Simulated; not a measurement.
**A geometry optimisation of C2HBSi with PBE0-D3(BJ)/def2-SVP**

The starting geometry of this gas-phase triplet was optimised with GFN2-xTB.

```
atom    x (Å)    y (Å)    z (Å)
   C  -0.9603   0.5379  -2.3582
   C  -1.1951  -0.7718  -2.6769
   B  -1.4233   0.4157  -3.7238
  Si  -1.2300  -2.4994  -2.1623
   H  -1.7603   0.6492  -4.8030
```

Predict what becomes of its bonds when it is optimised with PBE0-D3(BJ)/def2-SVP.

It keeps its bonds.

The energy falls by 0.18 eV over 11 steps:

```tsv
step	E − E(last) (eV)
1	0.183
2	0.131
3	0.070
4	0.034
5	0.014
7	0.000
8	0.000
9	0.000
10	0.000
11	0.000
```

Final geometry (Å):

```xyz
5

C    -0.9328    0.6901   -2.3400
C    -1.0980   -0.6339   -2.3982
B    -1.4088    0.3329   -3.6503
Si   -1.3453   -2.4018   -2.5559
H    -1.7840    0.3444   -4.7799
```

Frequencies at the end are all real (lowest 123 cm⁻¹). Open shells are spin-unrestricted. The triplet needn't be the ground state. Run with an electronic-structure code, 72 s on 1 thread of Intel(R) Xeon(R) Processor @ 2.50GHz (Skylake/Cascade Lake), on a shared host.
